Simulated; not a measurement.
Task: Coulomb parameter of the 4f shell of the praseodymium ion Pr+ in the model configuration [Xe] 4f1.5 6s1 6p1.5, as a second difference U = [E(n + 1) + E(n - 1) - 2 E(n)] / (1)^2 with all orbitals relaxed. "Bare": the charge of the atom changes with n. "Screened": the 6p shell takes up the change at fixed total charge, which measures U(4f,4f) + U(6p,6p) - 2 U(4f,6p). Method: scalar-relativistic Kohn-Sham, SCAN, spin-unpolarised, spherical densities, finite nucleus; meta-GGA in the generalised Kohn-Sham scheme; Fermi nuclear charge, rms radius 4.8919 fm; computed with a radial shooting solver on a logarithmic mesh with Libxc functionals. Estimate both.

Result: U(bare) = 15.989 eV, U(screened by 6p) = 8.818 eV, against the Slater integral F0(4f,4f) = 25.663 eV with frozen orbitals.

Run times: 5 timed runs behind this took 0.11 to 0.12 s of wall time each (median 0.12 s), on one thread (processor not recorded).
